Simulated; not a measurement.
Results of a calculation; reference values are marked as such.
U2+, 90 electrons, occupied as [Rn] 5f4 (the NIST ground configuration). Level of theory: scalar-relativistic Kohn-Sham, PBE, spin-polarised, spherical densities, point nucleus; open shells are filled with parallel spins first (spin-orbit coupling, left out, can overturn this in heavy ions) (a radial shooting solver on a logarithmic mesh with Libxc functionals).

Radial electron density D(r) = 4 pi r^2 rho(r):

| r (bohr) | D(r) (e/bohr) | spin D(r) |
|---|---|---|
| 0.0009858 | 21.91 | -0.0000432 |
| 0.001325 | 31.85 | -0.0000620 |
| 0.001768 | 44.88 | -0.0000858 |
| 0.002377 | 62.00 | -0.000116 |
| 0.003195 | 82.36 | -0.000148 |
| 0.004296 | 103.8 | -0.000179 |
| 0.005776 | 122.3 | -0.000203 |
| 0.007765 | 132.3 | -0.000222 |
| 0.01044 | 130.3 | -0.000266 |
| 0.01392 | 120.7 | -0.000414 |
| 0.01872 | 117.4 | -0.000812 |
| 0.02517 | 136.0 | -0.00158 |
| 0.03384 | 169.0 | -0.00269 |
| 0.0455 | 179.5 | -0.00377 |
| 0.06117 | 154.0 | -0.00181 |
| 0.08224 | 145.7 | 0.0207 |
| 0.1097 | 171.6 | 0.112 |
| 0.1475 | 152.4 | 0.335 |
| 0.1983 | 107.3 | 0.604 |
| 0.2666 | 121.7 | 0.599 |
| 0.3584 | 105.8 | 0.183 |
| 0.4819 | 53.57 | 0.0339 |
| 0.6479 | 39.35 | 1.03 |
| 0.8641 | 29.29 | 2.50 |
| 1.162 | 15.85 | 2.95 |
| 1.562 | 9.890 | 2.14 |
| 2.1 | 4.959 | 1.03 |
| 2.823 | 1.365 | 0.344 |
| 3.796 | 0.1970 | 0.0818 |
| 5.103 | 0.01622 | 0.0119 |

D(r) has 4 maxima, at r = 0.00855, 0.0423, 0.118, 0.293 bohr, and minima at 0.0173, 0.0747, 0.210 bohr, inside which lie 1.84, 10.83, 30.21 electrons.

Run time: the calculation behind this took 0.2 s on one thread (processor not recorded).
